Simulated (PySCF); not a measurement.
## Magnetisability: `C1=CC2=C(C=C(Cl)S2)N1`, C6H4ClNS

Geometry:
```
atom   x (Å)   y (Å)   z (Å)
 Cl1   3.949   0.580   0.011
  C2   2.245   0.448   0.000
  C3   1.533  -0.711   0.052
  C4   0.150  -0.433   0.022
  N5  -1.022  -1.122   0.045
  C6  -2.053  -0.227  -0.012
  C7  -1.564   1.053  -0.073
  C8  -0.163   0.926  -0.051
  S9   1.267   1.900  -0.086
 H10   1.978  -1.686   0.108
 H11  -1.119  -2.122   0.095
 H12  -3.071  -0.562  -0.006
 H13  -2.135   1.956  -0.125
```

Computed, not measured: GIAO PBE0/pcSseg-1 magnetisability, rotational g tensor and spin-rotation constants, non-relativistic, gas phase in PySCF 2.14.0. Geometry: GFN2-xTB.

How diamagnetic is it, and how anisotropic?

Isotropic -1650 × 10⁻³⁰ J/T², or -99.4 × 10⁻⁶ cm³/mol; principal values -2383, -1375, -1192 × 10⁻³⁰ J/T², anisotropy 1111 × 10⁻³⁰ J/T² (root of half the summed squared differences of the principal values). The susceptibility is in cgs units.

Split it along the inertial axes a, b, c into diamagnetic and paramagnetic parts about the centre of mass, with the quadrupole moment.


| axis | χ (10⁻⁶ cm³/mol) | diamagnetic (10⁻⁶ cm³/mol) | paramagnetic (10⁻⁶ cm³/mol) | summed x² of all electrons (Å²) | quadrupole Θ (D Å) |
| --- | --- | --- | --- | --- | --- |
| a | -82.6 | -447.9 | 365.3 | 346.7 | +4.95 |
| b | -71.9 | -1533.0 | 1461.1 | 90.9 | +7.93 |
| c | -143.5 | -1856.3 | 1712.8 | 14.7 | -12.87 |

Anisotropies 2χaa − χbb − χcc = +50.2 and 2χbb − χaa − χcc = +82.3 × 10⁻⁶ cm³/mol. Θ is traceless in Buckingham's convention.

And the rotational g tensor?


| axis | rotational constant (GHz) | g | nuclear part | electronic part |
| --- | --- | --- | --- | --- |
| a | 3.5066 | -0.0490 | 0.5528 | -0.6018 |
| b | 0.7843 | -0.0155 | 0.5228 | -0.5383 |
| c | 0.6409 | +0.0125 | 0.5282 | -0.5157 |

Asymmetric top; isotopes 12C, 35Cl, 1H, 14N, 32S; no vibrational averaging.

The PySCF run behind this (13 atoms in its input) took 31 s on one thread of Arm Neoverse V2, with a peak memory of 0.99 GiB. The host was shared with other jobs.
